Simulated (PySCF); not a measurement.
H2Be (SMILES [BeH2]), singlet, geometry from GFN2-xTB (such geometries of metal compounds can be far from the true shape).

PySCF was given this input:
```python
from pyscf import gto, scf, dft

mol = gto.M(
    atom='''
Be    0.00000000    0.00000000    0.00000000
H     0.00000000    0.00000000    1.27939097
H    -0.00000000   -0.00000000   -1.27939097
''',
    basis='6-31g*',
    verbose=5,
)

mf = dft.RKS(mol)
mf.xc = 'b97m_v'
mf.kernel()
```

### Question
What does this run give for the Mulliken (on the basis functions themselves) charges in atom order, number of basis functions?

### Answer

```yaml
Mulliken (on the basis functions themselves) charges in atom order: Be1 0.11, H2 -0.05, H3 -0.05
number_of_basis_functions: 18
```

### Question
Roughly what does it cost on one core?

### Answer
about 16 core-seconds (a rough figure).
